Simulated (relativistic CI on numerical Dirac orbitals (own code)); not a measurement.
# Electric-dipole lines of Po⁷⁺

These numbers are calculated, not measured: Dirac-Coulomb-Breit CI, separate exchange-only KLI orbitals for each configuration, model QED, unscaled Slater integrals (own radial code, finite nucleus).

Configurations in the expansion (outside the closed core [Kr] 4d10 4f14): 5s2.5p6.5d9, 5s2.5p6.5d8.6s, 5s2.5p6.5d8.5f, 5s2.5p6.5d8.6p, 5s2.5p5.5d10, 5s2.5p6.5d7.6s.6p, 5s2.5p6.5d8.5g, 5s2.5p6.5d8.6d, 5s2.5p6.5d7.5f.6s, 5s2.5p6.5d8.7s, 5s2.5p6.5d8.7p, 5s2.5p5.5d9.5f, 5s.5p6.5d10, 5s2.5p6.5d8.6f, 5s2.5p6.5d7.6s2, 5s2.5p6.5d6.5f.6s2, 5s2.5p6.5d6.6s2.6p, 5s2.5p6.5d6.5g.6s2, 5s2.5p6.5d6.6s2.6d. Double excitations out of closed p, d and f shells are left out; levels of such configurations are missing from the list, as are those of other unlisted configurations, and high levels can miss mixing partners.

```csv
λ vac (Å),Lower,Upper,A (s⁻¹),gf,Branching (%)
252.42,5s2.5p6.5d9 2D_3/2 [2],5s2.5p6.5d8.6p 2F°_5/2 [53],2.00e+10,1.15e+00,76.9
259.46,5s2.5p6.5d9 2D_5/2 [1],5s2.5p6.5d8.6p 2F°_7/2 [35],2.49e+10,2.01e+00,86.9
259.81,5s2.5p6.5d9 2D_5/2 [1],5s2.5p6.5d8.6p 2D°_5/2 [34],1.75e+10,1.06e+00,74.6
485.56,5s2.5p6.5d8.6p 2F°_5/2 [22],5s2.5p6.5d8.6d 2G_7/2 [143],1.50e+10,4.24e+00,73.7
489.23,5s2.5p6.5d8.6p 2G°_9/2 [20],5s2.5p6.5d8.6d 4G_9/2 [121],1.06e+10,3.82e+00,50.5
489.56,5s2.5p6.5d8.6p 4G°_7/2 [23],5s2.5p6.5d8.6d 4H_9/2 [170],1.73e+10,6.22e+00,83.3
490.46,5s2.5p6.5d8.6p 4D°_7/2 [19],5s2.5p6.5d8.6d 4D_7/2 [113],1.22e+10,3.52e+00,60.9
493.67,5s2.5p6.5d8.6p 2G°_9/2 [20],5s2.5p6.5d8.6d 2H_11/2 [118],1.83e+10,8.03e+00,89.3
606.08,5s2.5p6.5d8.6p 4G°_11/2 [29],5s2.5p6.5d8.6d 4H_13/2 [130],1.50e+10,1.15e+01,98.5
607.93,5s2.5p6.5d8.6p 4G°_9/2 [42],5s2.5p6.5d8.6d 4H_11/2 [179],1.48e+10,9.83e+00,98.5
612.78,5s2.5p6.5d8.6p 2F°_7/2 [37],5s2.5p6.5d8.6d 2G_9/2 [156],1.16e+10,6.55e+00,76.6
620.13,5s2.5p6.5d8.6s 2G_9/2 [13],5s2.5p6.5d8.6p 2G°_9/2 [57],4.43e+09,2.55e+00,70.2
623.20,5s2.5p6.5d8.6s 4F_9/2 [3],5s2.5p6.5d8.6p 2G°_9/2 [33],2.64e+09,1.54e+00,56.8
635.24,5s2.5p6.5d8.6s 2D_5/2 [5],5s2.5p6.5d8.6p 2F°_7/2 [37],4.49e+09,2.17e+00,59.3
647.08,5s2.5p6.5d8.6s 4F_7/2 [4],5s2.5p6.5d8.6p 2D°_5/2 [34],4.55e+09,1.71e+00,19.4
647.08,5s2.5p6.5d8.6s 4F_9/2 [3],5s2.5p6.5d8.6p 4G°_11/2 [29],5.88e+09,4.43e+00,100.0
656.29,5s2.5p6.5d8.6s 2F_5/2 [11],5s2.5p6.5d8.6p 4D°_7/2 [49],4.59e+09,2.37e+00,73.1
661.25,5s2.5p6.5d8.6s 4F_7/2 [8],5s2.5p6.5d8.6p 4G°_9/2 [42],5.09e+09,3.33e+00,89.6
671.87,5s2.5p6.5d8.6s 2G_9/2 [13],5s2.5p6.5d8.6p 2H°_11/2 [51],5.28e+09,4.29e+00,99.7
913.56,5s2.5p6.5d8.6s 4F_9/2 [3],5s2.5p6.5d8.6p 4D°_7/2 [19],1.84e+09,1.85e+00,84.0
```

Terms are leading LS components. Brackets give the number of a level in order of energy, since labels repeat. The list gives strong lines, with weight on those to low levels, without lines whose two gauges differ by over a factor of 2.5, among the lowest 200 of 2384 levels, so that lines to higher ones, which can be the strongest, are missing. Levels whose partners in the same complex of configurations lie outside the list can be far off, and so can their lines. Rates are taken at the computed energies, electric ones in the length gauge.

At this charge configurations can still be misplaced by up to about 7 % of their energy. Levels and lines within the n = 5 or 6 shells can be off by up to 10 % or somewhat more, and those that change n by about 2 %, since core polarisation is missing. Levels that differ in their count of f electrons can be misplaced by several ten thousand cm⁻¹, since the correlation energy of f electrons is missing or only estimated; rates across such gaps can be off by orders of magnitude.

LS names give the leading component of a level, which can be under half, so a name can repeat, a term be missing and a line seem to break the LS rules.

Timing: the run behind this took 1.9 s of wall time on one thread of Intel Xeon 6975P-C (Granite Rapids). The host was shared with other jobs, which can slow a run.
